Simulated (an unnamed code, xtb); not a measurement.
Molecule: PbI2 (charge 0, singlet). SMILES: [I][Pb][I]

Atoms: Pb1, I2, I3. Bonds: Pb1-I2, Pb1-I3.

Optimised bond lengths (Å) and angles (degrees) at several levels: GFN-FF with xtb; GFN1-xTB with xtb; B3LYP-D3(BJ)/def2-TZVP with the unnamed code.

```tsv
coordinate	GFN-FF	GFN1-xTB	B3LYP-D3(BJ)/def2-TZVP
Pb1-I2	2.842	2.836	2.837
I2-Pb1-I3	109.5	97.5	101.2
```
